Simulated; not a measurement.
He II, 1 electrons, occupied as 1s1. Calculated with a radial shooting solver on a logarithmic mesh with Libxc functionals: Dirac Kohn-Sham, PBE, spin-unpolarised, spherical densities, finite nucleus; Gaussian nuclear charge, rms radius 1.6755 fm.

Normalised radial functions P(r) = r R(r) (large component), r in bohr:

```
   r/bohr * 1s1/2 (the largest magnitude, 1.02, reaches the edge; | marks zero)
  0.03677 |         *
  0.03951 |          *
   0.0428 |           *
  0.04637 |            *
  0.04983 |             *
  0.05398 |              *
  0.05801 |              *
  0.06284 |                *
  0.06753 |                 *
  0.07316 |                  *
  0.07925 |                   *
  0.08517 |                     *
  0.09226 |                      *
  0.09915 |                       *
   0.1074 |                         *
   0.1154 |                          *
    0.125 |                            *
   0.1355 |                              *
   0.1456 |                                *
   0.1577 |                                 *
   0.1695 |                                   *
   0.1836 |                                     *
   0.1973 |                                       *
   0.2137 |                                         *
   0.2315 |                                           *
   0.2488 |                                            *
   0.2695 |                                              *
   0.2896 |                                               *
   0.3138 |                                                 *
   0.3372 |                                                  *
   0.3653 |                                                    *
   0.3957 |                                                     *
   0.4252 |                                                     *
   0.4606 |                                                      *
    0.495 |                                                      *
   0.5363 |                                                      *
   0.5763 |                                                      *
   0.6243 |                                                     *
   0.6763 |                                                    *
   0.7268 |                                                  *
   0.7873 |                                                *
   0.8461 |                                              *
   0.9166 |                                            *
    0.985 |                                         *
    1.067 |                                      *
    1.156 |                                   *
    1.242 |                                *
    1.346 |                            *
    1.446 |                         *
    1.567 |                      *
    1.684 |                  *
    1.824 |               *
    1.976 |            *
    2.123 |          *
      2.3 |        *
    2.472 |      *
    2.677 |    *
    2.877 |   *
    3.117 |  *
```

1s1/2: eigenvalue -39.130 eV, 0 radial nodes, <r> = 0.784 bohr, 90 % of the charge inside 1.41 bohr.

Time and hardware: the calculation behind this took 0.01 s of wall time on one thread (processor not recorded).
